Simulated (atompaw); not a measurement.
PBEsol PAW (atompaw) dataset for Hg (Z = 80), scalar-relativistic all-electron reference.

* Element: Hg
* Generator: atompaw 4.2.0.5
* Type: PAW
* Functional: PBEsol
* Relativity: scalar-relativistic
* Frozen core: [Xe] 4f14 5d10
* Valence charge: 2
* Reference configuration: 6s2 6p0
* Partial waves: 6s (bound); 6s channel at 0.85 Ry; 6p (bound, empty); 6p channel at 4.1 Ry; 6d channel at -0.1 Ry
* Local potential: bessel scheme, radius 2.95 bohr
* Core correction: smooth core density matched at 1.60 bohr
* Augmentation charge: besselshape compensation charge, radius 2.65 bohr; PAW radius 3.00 bohr; waves and projectors: bloechl

Task: Does the generator finish with these settings?

Result: Yes, a potential is produced.

Task: Estimate the cutoffs (Ry, on a coarse ladder) from which the occupation-weighted sum of valence levels, in a spherical-Bessel basis at the reference potential, stays within 10 and 1 mRy of its value at 400 Ry.

Result: 6 Ry and 6 Ry.

Task: What does a ghost test show?

Result: No extra level below or beside the all-electron valence levels (s, p, d, f tested). The logarithmic derivative shows an extra or strongly shifted pseudo pole above the reference energy (d near 0.35 Ry).

Task: Is the overlap operator S = 1 + Σ q|β⟩⟨β| positive definite (Bessel basis up to 400 Ry)?

Result: Yes: its lowest eigenvalue is 0.35 (s channel).

The atompaw run behind this took 15 s of wall time on one thread (processor not recorded).
